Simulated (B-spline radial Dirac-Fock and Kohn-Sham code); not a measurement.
Calculated with a radial atomic solver, using ΔSCF Dirac-Fock with Breit, self-energy and vacuum polarisation, finite nucleus, configuration average. Free neutral atoms.

Problem. Order these X-ray lines by photon energy, lowest first.
A. Bi Lβ15
B. Re Lγ3
C. Hg Lα1
D. Am Lβ7
E. Se Kβ3
F. Au Lβ6

Solution. C (9987.5 eV), F (11151.1 eV), B (12083.3 eV), E (12486.2 eV), A (12950.6 eV), D (18136.9 eV).
